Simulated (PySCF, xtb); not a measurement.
(methylsilylamino)silylmethane (C2H11NSi2), SMILES [SiH2](C)N[SiH2]C.

GFN2-xTB in xtb 6.7.1 at its own geometry gives an orbital gap of 5.44 eV and a dipole moment of 1.01 D.

Geometry optimised at PBE0-D3(BJ)/def2-SVP. One conformer was computed; it need not be the lowest.

What does CAM-B3LYP/def2-TZVP run with PySCF give? (Estimate from the structure and the level; the computed values follow.)

gap 9.92 eV (levels -8.57 and 1.35 eV), dipole 1.47 D.
